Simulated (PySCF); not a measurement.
Two probes of the same atoms: core binding energy and nuclear shielding

Cu(acnac)(C3H6), C₈H₁₄CuNO (singlet state).
Structure used (PBE0-D3(BJ)/def2-SVP), in Å, numbered top down from 1:
```
atom  x, y, z in Å
Cu1   -0.2649   -1.0257   -0.3046
O2     1.5552   -0.4544   -0.6524
C3     1.9264    0.7538   -0.5513
C4     3.3831    0.9997   -0.8543
C5     1.1216    1.8445   -0.1922
C6    -0.2600    1.8048    0.1124
C7    -0.9255    3.1245    0.4125
N8    -0.9866    0.7097    0.1174
H9     3.6777    2.0506   -0.7388
H10    3.9989    0.3728   -0.1911
H11    3.5960    0.6735   -1.8843
H12    1.6023    2.8225   -0.1512
H13   -0.2747    3.7710    1.0177
H14   -1.8766    2.9840    0.9469
H15   -1.1361    3.6597   -0.5276
H16   -1.9573    0.8925    0.3553
C17   -0.3881   -3.0096   -0.5509
C18   -1.6187   -2.5077   -0.1503
C19   -2.1472   -2.6062    1.2518
H20    0.2882   -3.4820    0.1701
H21   -0.1714   -3.1979   -1.6069
H22   -2.3682   -2.2985   -0.9253
H23   -2.6975   -1.6997    1.5460
H24   -2.8484   -3.4541    1.3415
H25   -1.3381   -2.7639    1.9804
```

Binding energies: delta-SCF UKS SCAN, pcX-2 on the ionised atom (unc-x2c-TZVPall on a metal), pcseg-1 elsewhere, spin-free X2C (PySCF 2.14.0). Shieldings: GIAO B3LYP/pcSseg-1 (pcSseg-2 on Cu), non-relativistic, same geometry.

| atom | C 1s (eV) |
| --- | --- |
| C3 | 291.41 |
| C4 | 290.16 |
| C5 | 288.94 |
| C6 | 291.17 |
| C7 | 290.68 |
| C17 | 289.81 |
| C18 | 290.24 |
| C19 | 290.66 |

What are the absolute isotropic shieldings of these atoms?

```
atom                     environment  C 1s (eV)  isotropic shielding (ppm)
  C5      carbon bonded to 2 C and H     288.94                       82.3
 C17  carbon bonded to C, Cu and 2 H     289.81                      101.4
  C4      carbon bonded to C and 3 H     290.16                      150.0
 C18  carbon bonded to 2 C, Cu and H     290.24                       84.5
 C19      carbon bonded to C and 3 H     290.66                      156.4
  C7      carbon bonded to C and 3 H     290.68                      147.9
  C6      carbon bonded to 2 C and N     291.17                        4.5
  C3      carbon bonded to 2 C and O     291.41                      -10.7
```

Among the listed atoms, is the one with the highest binding energy also the least shielded?

Yes: C3 has both (291.41 eV, -10.7 ppm).

Over these 8 sites the two quantities correlate at r = -0.40. By binding energy: C5 < C17 < C4 < C18 < C19 ≈ C7 < C6 < C3. By shielding: C3 < C6 < C5 < C18 < C17 < C7 < C4 < C19.

The unrestricted hole states depart most from a pure doublet (⟨S²⟩ = 0.75; over 0.85 named) for C 1s of C3 (0.94), which makes this value less certain. Geometry: PBE0-D3(BJ)/def2-SVP; no solvent, vibrations or thermal averaging. Metal 2p energies of this one-determinant scheme are less reliable than its 1s energies.

Of two timed runs behind this (inputs of 25 atoms), the shorter needed 60 s of wall time and the longer 3.3 min, on 2 threads of Intel Xeon Platinum 8488C. Of these: B3LYP/pcSseg-1 Cu:pcSseg-2 NMR shielding, 60 s. The hosts were shared, so the times are rough.
